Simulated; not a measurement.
Several starts with the same atoms were relaxed. Be2Cl4. Multiplicity 1 throughout.

The numbers are results of PBE0-D3(BJ)/def2-TZVP, restricted, not measurements.

```
                                   start  first stationary point                                                                                                   final structure  point group  ΔE (kcal/mol)
-  -------------------------------------  ----------------------  ----------------------------------------------------------------------------------------------------------------  -----------  -------------
A           two intended bridges, folded                 minimum  network as at the start; planar, 6 bonds (2 Be with 3 neighbours, 2 Cl with 1 neighbour, 2 Cl with 2 neighbours)          D2h            0.0
B      two intended bridges, planar ring                 minimum  network as at the start; planar, 6 bonds (2 Be with 3 neighbours, 2 Cl with 1 neighbour, 2 Cl with 2 neighbours)          D2h            0.0
C            direct bond, ends staggered       very flat minimum                               complex of BeCl2 + BeCl2 (closest contact Be···Be 3.3 Å), [Cl][Be][Cl].[Cl][Be][Cl]          D2d           26.1
D  three ligands on one centre, atom Be1                 minimum                           planar, 6 bonds (2 Be with 3 neighbours, 2 Cl with 1 neighbour, 2 Cl with 2 neighbours)          D2h            0.0
E              two monomers face to face       very flat minimum                                                                                                        same bonds          D2d           26.1
```

ΔE is the electronic energy of the final structure above the lowest one found. Bonds are judged by distance (1.2 times the sum of covalent radii, 1.32 for bridging hydrogen, 1.5 where pieces are held stiffly; atoms across a flat four-ring of two O, N, S or halogen bridges, and doubly bridged s-block atoms, are not joined). A few starts can't show that the lowest structure is among them.
C, E: Distances between the pieces and their soft modes are only loosely converged.
